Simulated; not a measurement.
Reaction (substitution at a C–C bond): `CC(O)CCO` + `[OH][SnH2][F]` → `C[O][SnH2][F]` + `OCCCO`

Computed with an electronic-structure code on PBE0-D4/def2-TZVP structures; ΔE is electronic, products minus reactants. CBS: MP2 limit from def2 TZ/QZ plus the TZ coupled-cluster correction, frozen cores. Functionals use def2-TZVPP. B3LYP here is the variant with VWN-RPA as its local correlation; programs differ in this. def2 core potentials past Kr. For Sn outer-core shells are correlated without core-valence functions, which leaves a few kJ/mol of doubt a bond. Each species was taken in one conformer, which may not be the lowest.

`CC(O)CCO`:

Z-matrix (Å, degrees):
```
C
C 1 1.511
H 1 1.091 2 110.0
H 1 1.092 2 111.1 3 -120.3
H 1 1.093 2 110.2 3 119.1
O 2 1.413 1 107.3 3 -55.3
C 2 1.524 1 112.1 3 -178.2
H 2 1.104 1 108.6 3 63.0
H 6 0.966 2 106.9 1 -169.3
C 7 1.517 2 113.8 1 -175.0
H 7 1.098 2 108.8 1 61.8
H 7 1.096 2 109.1 1 -54.4
O 10 1.424 7 113.4 2 -61.6
H 10 1.094 7 110.0 2 55.9
H 10 1.097 7 110.5 2 174.2
H 13 0.961 10 108.2 7 -67.9
```

`[OH][SnH2][F]`:

Cartesian coordinates in Å:
```
O 1.249 -0.853 0.100
Sn -0.469 0.031 -0.150
F -0.713 1.116 1.417
H 1.992 -0.250 0.173
H -0.424 1.148 -1.432
H -1.635 -1.193 -0.108
```

`C[O][SnH2][F]`:

Cartesian coordinates in Å:
```
C 0.966 -1.109 0.021
O -0.385 -0.818 -0.256
Sn -1.042 1.012 -0.174
F -0.840 1.536 1.664
H 1.143 -2.159 -0.227
H 1.660 -0.502 -0.577
H 1.207 -0.962 1.080
H -0.007 2.055 -1.032
H -2.701 0.946 -0.499
```

`OCCCO`:

Cartesian coordinates in Å:
```
O -1.873 0.737 -0.469
C -0.860 -0.017 -1.105
C 0.170 -0.573 -0.139
C 0.941 0.509 0.594
O 1.923 -0.013 1.466
H -2.382 0.145 0.091
H -1.293 -0.832 -1.699
H -0.380 0.671 -1.807
H 0.875 -1.206 -0.687
H -0.333 -1.225 0.589
H 0.248 1.172 1.125
H 1.484 1.125 -0.129
H 1.479 -0.492 2.169
```

```
         level  ΔE (eV)
       ωB97M-V     0.89
          PBE0     0.86
         B3LYP     0.77
MP2/def2-QZVPP     0.96
```

Task: What does CCSD(T)/CBS give? (Best estimate.)

Result: Computed: +0.90 eV. The listed levels differ from it by -0.01, -0.04, -0.13, 0.06 eV.

Largest T1 diagnostic among the species: 0.014.

In def2-TZVPP, CCSD(T) changes the Hartree–Fock value by +0.19 eV (the triples alone add +0.02 eV) and MP2 changes it by +0.26 eV. The D4 term adds +0.04 eV with B3LYP and +0.02 eV with PBE0; it sums over pairs of atoms, weighted by their polarisabilities, and B3LYP, whose exchange is more repulsive, gets the larger term.

CCSD(T)/CBS has its own doubt, a few kJ/mol and more with outer-core shells, so smaller differences from it don't rank the levels.

Wall times of runs on species here (6 to 16 atoms): PBE0-D4/def2-TZVPP single point (4 runs), 1.6 to 11 s each on 2 to 4 threads, plus one NVIDIA H100 GPU for one of the runs; wB97M-V/def2-TZVPP single point (4 runs), 5 to 14 s each on 2 to 4 threads, plus one NVIDIA H100 GPU for one of the runs; PBE0-D4/def2-TZVP relaxation (4 runs), 12 to 73 s each on 2 to 4 threads, plus one NVIDIA H100 GPU for one of the runs; PBE0-D4/def2-TZVP vibrational analysis (3 runs), 45 s to 2.9 min each on 2 to 4 threads. They ran on AMD EPYC 7R13 or Arm Neoverse V1 (where recorded). Some hosts and some GPUs were shared, so the times are rough. The program was a development build.
